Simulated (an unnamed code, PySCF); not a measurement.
Energy difference R1 → P1 + P2, each structure at its B3LYP-D3(BJ)/def2-SVP stationary point, reached from a drawn start (curvature not checked).
R1: Cl5H3NNb (SMILES [NH3+][Nb-]([Cl])([Cl])([Cl])([Cl])[Cl]), charge 0, multiplicity 1.
P1: Cl4H2NNb (SMILES [NH2][Nb]([Cl])([Cl])([Cl])[Cl]), charge 0, multiplicity 1.
P2: HCl (SMILES Cl), charge 0, multiplicity 1.

P less R. No zero-point or thermal terms; no spin–orbit coupling.

Frozen-core correlation throughout. CBS(a, b) extrapolates the correlation energy as X⁻³ and adds the Hartree–Fock energy of set b.

Run with the unnamed code with Gaussian orbitals; PySCF for the D3/D4 terms. All values are computed, each at the level named. Elements past Kr take the def2 small-core potentials, without spin–orbit coupling.

PBE/def2-TZVPP gives 31.38 kcal/mol for the reaction energy.

Question: Where do these levels fall relative to PBE: PBE-D3(BJ)/def2-TZVPP, r2SCAN/def2-TZVPP, PBE0/def2-TZVPP, wB97M-V/def2-TZVPP, MP2/CBS(def2-TZVPP, def2-QZVPP), MP2/CBS(def2-TZVPP, def2-QZVPP) + ΔCCSD(T)/def2-TZVPP.

Answer: PBE-D3(BJ)/def2-TZVPP 3.48; r2SCAN/def2-TZVPP 3.31; PBE0/def2-TZVPP 0.59; wB97M-V/def2-TZVPP 2.60; MP2/CBS(def2-TZVPP, def2-QZVPP) 4.15; MP2/CBS(def2-TZVPP, def2-QZVPP) + ΔCCSD(T)/def2-TZVPP 1.81 kcal/mol. 6 of 6 lie above PBE; the widest gap is to MP2/CBS(def2-TZVPP, def2-QZVPP).
